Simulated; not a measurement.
Input (CCSD(T)/aug-cc-pV(D+d)Z): A basis named .json is the Basis Set Exchange file of that set.

Input:
```yaml
crystal:
  periodic: [false, false, false]
  atoms:
    - {symbol: Si, position_ang: [0.80197483, -0.19760247, 0.60595417]}
    - {symbol: H, position_ang: [2.06331240, -0.51011346, -0.15628702]}
    - {symbol: Cl, position_ang: [-0.78182117, 0.19273812, -0.48982772]}
basis:
  gaussian:
    orbitals: aug-cc-pV_D+d_Z.json
total_charge: 1
magnetization: {spin_polarized: true, initial_magnetization: 1}
correlation: {method: ccsd_t, electrons: outside_noble_gas}
output: {forces: true}
```

Output:

```
WARN dft: RAYON_NUM_THREADS=1 ignored (pool sized by the plan → 1); use --threads N
Functional definition: HF
integrals: 0.08 GiB planned
731 factors; integrals over basis functions are off by at most 7.4e-4 eV
mean field: 0.22 GiB planned
mean field evaluation 1: about -20371.2984 eV, gradient 1.8e1 eV
mean field evaluation 2: about -20371.3003 eV, gradient 1.8e1 eV
mean field evaluation 4: about -20373.6244 eV, gradient 1.9e0 eV
mean field evaluation 8: about -20373.6952 eV, gradient 5.8e-3 eV
mean field evaluation 16: about -20373.6904 eV, gradient 2.9e-1 eV
mean field evaluation 32: about -20370.8178 eV, gradient 9.6e-2 eV
mean field evaluation 64: about -20369.3989 eV, gradient 1.1e-1 eV
mean field evaluation 96: about -20370.6355 eV, gradient 2.0e0 eV
mean field -20373.69521254 eV, -748.7194892743 hartree, gradient 3.6e-6 eV, S^2 0.762984; 1 other end points of the search recorded, 0 dependent functions left out
determinant -20373.69521254 eV, -748.7194892743 hartree, with singles and doubles -20380.10905674 eV, -748.9551937012 hartree
determinant -20370.81885123 eV, -748.6137849458 hartree, with singles and doubles -20377.44023076 eV, -748.8571161555 hartree
10 core orbitals not correlated
reference -20373.69521254 eV, -748.7194892743 hartree; 6, 5 occupied and 57, 58 virtual orbitals, 731 factors
densities: 0.38 GiB planned
second order -5.67951219 eV of doubles, -0.00000000 eV of singles
coupled cluster: 0.28 GiB planned
cycle   1  -6.40470345 eV  change   -1.7e-1 eV  update   1.8e-2
cycle   2  -6.41764071 eV  change   -1.3e-2 eV  update   4.9e-3
cycle   3  -6.41960335 eV  change   -2.0e-3 eV  update   2.1e-3
cycle   4  -6.42103546 eV  change   -1.4e-3 eV  update   1.0e-3
cycle   5  -6.42140917 eV  change   -3.7e-4 eV  update   5.6e-4
cycle   6  -6.42167620 eV  change   -2.7e-4 eV  update   2.2e-4
cycle   7  -6.42167639 eV  change   -1.9e-7 eV  update   8.1e-5
cycle   8  -6.42166180 eV  change    1.5e-5 eV  update   3.3e-5
cycle   9  -6.42165366 eV  change    8.1e-6 eV  update   1.3e-5
cycle  10  -6.42165281 eV  change    8.5e-7 eV  update   4.2e-6
cycle  11  -6.42165384 eV  change   -1.0e-6 eV  update   1.7e-6
cycle  12  -6.42165384 eV  change  -3.4e-10 eV  update   7.1e-7
perturbative correction -0.22702718 eV, -0.0083430952 hartree
the calculation of the forces begins
Total energy: -20380.34389357 eV, -748.9638237955 hartree
Atom 0 at     0.801975    -0.197602     0.605954 Å, force     0.366573    -0.090383     0.216116 eV/Å
Atom 1 at     2.063312    -0.510113    -0.156287 Å, force     0.052525    -0.012955     0.027035 eV/Å
Atom 2 at    -0.781821     0.192738    -0.489828 Å, force    -0.419097     0.103337    -0.243151 eV/Å
Dipole moment:     0.634717    -0.156498     0.373339 e Å
```
